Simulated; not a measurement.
`C=[C](C)[GeH2][F]` + HBr → `[F][GeH2][Br]` + propene  (ligand exchange at a Ge–C bond)

Isolated molecules relaxed with PBE0-D4/def2-TZVP; ΔE leaves out vibrations. CCSD(T)/CBS is the MP2 limit (def2-TZVPP, def2-QZVPP) plus CCSD(T) − MP2 in def2-TZVPP, frozen cores. DFT in def2-TZVPP. B3LYP here is the variant with VWN-RPA as its local correlation; programs differ in this. For Br, Ge outer-core shells are correlated without core-valence functions, which leaves a few kJ/mol of doubt a bond. Scalar relativity is left out up to krypton. Each species was taken in one conformer, which may not be the lowest.

`C=[C](C)[GeH2][F]`:

Z-matrix (Å, degrees):
```
C
C 1 1.496
H 1 1.093 2 111.2
H 1 1.095 2 111.4 3 120.5
H 1 1.095 2 111.4 3 -120.5
Ge 2 1.939 1 118.2 3 179.7
C 2 1.329 1 123.6 3 -0.3
F 6 1.746 2 106.2 1 179.4
H 6 1.539 2 113.5 1 63.4
H 6 1.539 2 113.5 1 -64.6
H 7 1.088 2 121.1 1 0.1
H 7 1.085 2 121.9 1 -180.0
```

HBr:

Z-matrix (Å, degrees):
```
Br
H 1 1.420
```

`[F][GeH2][Br]`:

```xyz
5

F    -0.598    1.010   -1.234
Ge    0.157    0.078    0.014
Br   -1.350   -1.522    0.642
H     0.409    1.027    1.187
H     1.381   -0.593   -0.609
```

`C=CC`:

Cartesian coordinates in Å:
```
C 0.135 -0.817 -1.110
C -0.498 -0.163 -0.147
C 0.159 0.682 0.889
H 1.215 -0.776 -1.207
H -0.402 -1.417 -1.836
H -1.583 -0.235 -0.091
H -0.209 1.712 0.847
H -0.062 0.313 1.895
H 1.243 0.700 0.761
```

```json
{"species": "`C=[C](C)[GeH2][F]`", "B3LYP-D4 energy (Eh)": "-2295.54798"}
{"species": "HBr", "B3LYP-D4 energy (Eh)": "-2574.79010"}
{"species": "`[F][GeH2][Br]`", "B3LYP-D4 energy (Eh)": "-4752.40688"}
{"species": "`C=CC`", "B3LYP-D4 energy (Eh)": "-117.96675"}
```

Work out ΔE.

ΔE = (-4752.40688) + (-117.96675) − (-2295.54798) − (-2574.79010) = -0.03555 Eh = -93.3 kJ/mol. CCSD(T)/CBS gives -87.1 kJ/mol.

Largest T1 diagnostic among the species: 0.011.

In def2-TZVPP, CCSD(T) changes the Hartree–Fock value by +26.5 kJ/mol (the triples alone add +2.7 kJ/mol) and MP2 changes it by +25.3 kJ/mol. The D4 term adds +6.7 kJ/mol with B3LYP and +3.9 kJ/mol with PBE0; it sums over pairs of atoms, weighted by their polarisabilities, and B3LYP, whose exchange is more repulsive, gets the larger term.

Wall times of runs on species here (2 to 12 atoms): PBE0-D4/def2-TZVPP single point (4 runs), 0.5 to 3.7 s each on 2 to 4 threads; B3LYP-D4/def2-TZVPP single point (4 runs), 0.55 to 6 s each on 2 to 4 threads; CCSD(T)/def2-QZVPP single point, 6.5 s on 2 threads; PBE0-D4/def2-TZVP relaxation (4 runs), 2.5 to 28 s each on 2 to 4 threads; CCSD(T)/def2-TZVPP single point (4 runs), 0.89 s to 5.8 min each on 2 to 4 threads; PBE0-D4/def2-TZVP vibrational analysis (3 runs), 3.5 to 77 s each on 2 threads. They ran on AMD EPYC 7R13 or Arm Neoverse V1 (where recorded). Some hosts were shared, and the program was a development build.
